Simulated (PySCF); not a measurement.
Finite-field polarisability of V²⁺ (vanadium, charge +2)

[Ar] 3d3, high-spin 4F determinant. All numbers are calculated (PySCF 2.14, no relativity, point nucleus, in aug-cc-pVTZ (8s7p5d3f2g, 93 functions)). Frozen: [Ar]. Energy changes in a uniform field (μhartree):

```csv
axis,F (au),HF,MP2,CCSD,CCSD(T)
x,0.0071,-98.923,-101.959,-103.386,-103.525
x,0.0142,-395.853,-408.019,-413.739,-414.297
y,0.0071,-98.923,-101.959,-103.386,-103.525
y,0.0142,-395.853,-408.019,-413.739,-414.297
z,0.0071,-98.923,-101.959,-103.386,-103.525
z,0.0142,-395.853,-408.019,-413.739,-414.297
```

(1) Derive α along x at CCSD(T) from the two fields.

(2) And the mean polarisability at each level?

Answers

(1) With ΔE = −αF²/2 − γF⁴/24, α = −(16 ΔE(F) − ΔE(2F))/(6F²) = 4.107 bohr³.

(2) HF 3.924, MP2 4.045, CCSD 4.101, CCSD(T) 4.107 bohr³.
